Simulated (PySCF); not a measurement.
How do the members of this family differ from one of them?

PySCF, wB97X-D/def2-SVPD, density fitting, gas phase; each molecule at its own PBE0-D3(BJ)/def2-SVP geometry, one conformer. Singlet excitations by full TDDFT with frozen cores and triplets by Tamm–Dancoff TDDFT. 

Reference: `[NH3]->[In]([Cl])([Cl])[Cl]`, with HOMO energy -10.67 eV, LUMO energy -0.39 eV, lowest singlet excitation 5.77 eV, lowest triplet excitation 5.46 eV, mean polarisability 87.2 au and dipole moment 6.09 D.

Changes against it:

```csv
molecule,change,Δ HOMO energy (eV),Δ LUMO energy (eV),Δ lowest singlet excitation (eV),Δ lowest triplet excitation (eV),Δ mean polarisability (au),Δ dipole moment (D)
CC#[N]->[In]([Cl])([Cl])[Cl],donor: NH3 to NCMe,+0.25,+0.27,-0.04,-0.05,+18.6,+3.36
CC(C)(C)[NH2]->[In]([Cl])([Cl])[Cl],donor: NH3 to NH2tBu,+0.14,+0.21,+0.06,+0.06,+45.8,+1.03
[Cl][In]([Cl])([Cl])<-[n]1ccccc1,donor: NH3 to py,+0.27,-0.39,-0.24,-1.05,+50.0,+2.51
CC(C)=[O]->[In]([Cl])([Cl])[Cl],donor: NH3 to OCMe2,+0.07,-0.15,-0.77,-0.90,+28.2,+1.39
C[NH2]->[In]([Cl])([Cl])[Cl],donor: NH3 to NH2Me,+0.03,+0.07,+0.02,+0.02,+10.8,+0.09
C[NH](C)->[In]([Cl])([Cl])[Cl],donor: NH3 to NHMe2,+0.05,+0.12,+0.03,+0.04,+21.7,+0.13
C[Se](C)->[In]([Cl])([Cl])[Cl],donor: NH3 to SeMe2,+0.56,-0.10,-0.13,-0.50,+41.9,+0.31
C[S](C)->[In]([Cl])([Cl])[Cl],donor: NH3 to SMe2,+0.30,-0.10,-0.08,-0.22,+34.4,-0.08
CC[N](C)(C)->[In]([Cl])([Cl])[Cl],donor: NH3 to NMe2Et,+0.19,+0.23,+0.07,+0.05,+44.0,+0.54
```

Rows whose labels were lost:

```
row  Δ HOMO energy (eV)  Δ LUMO energy (eV)  Δ lowest singlet excitation (eV)  Δ lowest triplet excitation (eV)  Δ mean polarisability (au)  Δ dipole moment (D)
  P               -0.09               -0.14                             -0.10                             -0.11                       +17.7                -0.84
  Q               -0.03               -0.11                             -0.12                             -0.13                       +34.8                -0.45
  R               +0.27               +0.38                             +0.03                             +0.02                       +20.2                +3.51
```

Which row belongs to which of `C[O](C)->[In]([Cl])([Cl])[Cl]` (donor: NH3 to OMe2), `[Cl][In]([Cl])([Cl])<-[O]1CCCC1` (donor: NH3 to THF) and `C[N+]#[C-]->[In]([Cl])([Cl])[Cl]` (donor: NH3 to CNMe)?

P = `C[O](C)->[In]([Cl])([Cl])[Cl]`, Q = `[Cl][In]([Cl])([Cl])<-[O]1CCCC1` and R = `C[N+]#[C-]->[In]([Cl])([Cl])[Cl]`. P and Q are told apart most clearly by the mean polarisability (+17.7 against +34.8 au); P and R are told apart most clearly by the dipole moment (-0.84 against +3.51 D); Q and R are told apart most clearly by the dipole moment (-0.45 against +3.51 D); R comes close to the labelled row of `CC#[N]->[In]([Cl])([Cl])[Cl]` in every column.

Fit a straight line for the change of the LUMO energy against that of the lowest triplet excitation over the labelled rows, and test it on P, Q and R.

Over the 9 labelled rows the slope is 0.453 eV/eV, the intercept +0.15 eV, r = 0.90 and the standard error 0.1 eV. P: predicted +0.10, computed -0.14 eV; Q: predicted +0.09, computed -0.11 eV; R: predicted +0.16, computed +0.38 eV. The mean miss is 0.22 eV, against 0.22 eV for guessing the labelled rows' mean: the line is of no use for them.

Cost: 13 timed runs behind this (TDDFT wB97X-D/def2-SVPD; inputs of 8 to 20 atoms) took 16 s to 23 min of wall time each (median 6.2 min), on one thread of various AMD EPYC, Arm Neoverse and Intel Xeon processors (where recorded). Some hosts were shared with other jobs.
